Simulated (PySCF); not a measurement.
C4H6BF, SMILES C#CB(F)CC. Heavy atoms are numbered as in [CH:1]#[C:2][B:3]([F:4])[CH2:5][CH3:6]. Hydrogens are named by the atom that carries them.

The structure is a stationary point at PBE0-D3(BJ)/def2-SVP. The structure was generated by enumeration, and PubChem lists no compound with its InChIKey, so it may never have been made. The values are those of a single conformer.

The numbers are results of B3LYP/def2-TZVP in PySCF, not measurements.

ESP charges are fitted to the potential on shells at 1.4 to 2.0 van der Waals radii. Atomic charges (e), one atom of each kind:

```tsv
atom	Mulliken	IAO	meta-Löwdin	ESP fit
C1 (CH)	-0.15	-0.17	-0.14	-0.38
C2	-0.09	-0.16	-0.13	-0.12
B3	…	0.53	0.44	0.54
F4	-0.23	-0.31	-0.29	-0.31
C5 (CH2)	-0.24	-0.42	-0.32	-0.04
C6 (CH3)	-0.31	-0.40	-0.31	-0.28
H on C1	…	0.21	0.18	0.31
H on C5	…	0.16	0.13	0.03
H on C6	…	0.14	0.11	0.07
```

Task: What belongs in the gaps? (An estimate is asked for; the answer gives what the named calculation found.)

Result: 
- B3, Mulliken: 0.26
- H on C1, Mulliken: 0.20
- H on C5, Mulliken: 0.11
- H on C6, Mulliken: 0.11

Computed Mayer and Wiberg (Löwdin basis) orders of the bonds:
```csv
bond,Mayer,Wiberg
C1–C2,2.89,2.87
C2–B3,1.10,1.21
B3–F4,1.21,2.04
B3–C5,1.05,1.23
C5–C6,0.96,1.27
```
